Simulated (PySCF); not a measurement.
Intended: H$_{4}$Al$_{2}$O$_{5}$, singlet, geometry from GFN2-xTB (such geometries of metal compounds can be far from the true shape), CASSCF(6,8)/STO-3G run with PySCF.

The PySCF input:
```python
from pyscf import gto, scf, mcscf
import numpy

mol = gto.Mole()
mol.atom = '''
    Al   -1.477866   -0.781925   -0.163306
    O    -2.873464    0.046990   -0.467801
    O    -1.615644   -2.422135   -0.028251
    O    -0.000000    0.000000    0.000000
    Al    1.477866    0.781925    0.163306
    O     2.911576   -0.018099   -0.015434
    O     1.577532    2.393243    0.511486
    H    -3.208396    0.922288   -0.602095
    H    -1.105284   -3.204615    0.125428
    H     3.271534   -0.874426   -0.198451
    H     1.042146    3.156753    0.675118
'''
mol.basis = 'sto-3g'
mol.charge = 0
mol.spin = 0
mol.verbose = 4
mol.build()

mf = scf.RHF(mol)
mf.kernel()
mc = mcscf.CASSCF(mf, 8, 6)
mc.fix_spin_(ss=0.0)
mc.max_cycle_macro = 1
mc.kernel()
occ = numpy.linalg.eigvalsh(mc.fcisolver.make_rdm1(mc.ci, mc.ncas, mc.nelecas))[::-1]
ss = mc.fcisolver.spin_square(mc.ci, mc.ncas, mc.nelecas)[0]
print('natural occupations', occ.round(4), ' <S^2>', round(ss, 4))
```

The log (banner, timings and long lists left out):

```
max_cycle_macro = 1
max_cycle_micro = 4
conv_tol = 1e-07
conv_tol_grad = None
orbital rotation max_stepsize = 0.02
orbital rotation threshold for CI restart = 0.01
augmented hessian ah_max_cycle = 30
augmented hessian ah_conv_tol = 1e-12
augmented hessian ah_linear dependence = 1e-14
augmented hessian ah_level shift = 1e-08
augmented hessian ah_start_tol = 2.5
augmented hessian ah_start_cycle = 3
augmented hessian ah_grad_trust_region = 3
kf_trust_region = 3
kf_interval = 4
ci_response_space = 4
ci_grad_trust_region = 3
with_dep4 0
natorb = False
canonicalization = True
sorting_mo_energy = False
ao2mo_level = 2
internal_rotation = False
******** <class 'pyscf.fci.addons.SpinPenaltyFCISolver'> ********
max. cycles = 50
conv_tol = 1e-08
davidson only = True
linear dependence = 1e-12
level shift = 0.001
max iter space = 12
nroots = 1
pspace_size = 400
spin = None
CASCI E = -849.745090095246  S^2 = 0.0000000
Set conv_tol_grad to 0.000316228
macro iter   1 ( 21 JK    4 micro), CASSCF E = -849.749785656767  dE = -4.69556152e-03  S^2 = 0.0000000
               |grad[o]|=0.0133  |grad[c]|=0.0586  |ddm|=0.0816  |maxRot[o]|=0.314
1-step CASSCF not converged,   1 macro ( 21 JK   4 micro) steps
CASSCF canonicalization
Density matrix diagonal elements [1.99282521e+00 1.99875657e+00 1.99029587e+00 2.38265555e-03
 1.26368218e-03 5.01735599e-03 8.30619430e-03 1.15247039e-03]
CASSCF energy = -849.749785656767
CASCI E = -849.749785656767  E(CI) = -8.61151303704526  S^2 = 0.0000000
natural occupations [1.9988e+00 1.9928e+00 1.9909e+00 7.7000e-03 5.0000e-03 3.5000e-03
 1.2000e-03 0.0000e+00]  <S^2> 0.0
```

**Question.** Find the mistake and give the fix.

**Answer.** max_cycle_macro is too small. The run doesn't converge: `1-step CASSCF not converged,   1 macro ( 21 JK   4 micro) steps`. Mend: leave the default.
```diff
 mc.fix_spin_(ss=0.0)
-mc.max_cycle_macro = 1
 mc.kernel()
```
The mended run converges to -849.78330 Eh.
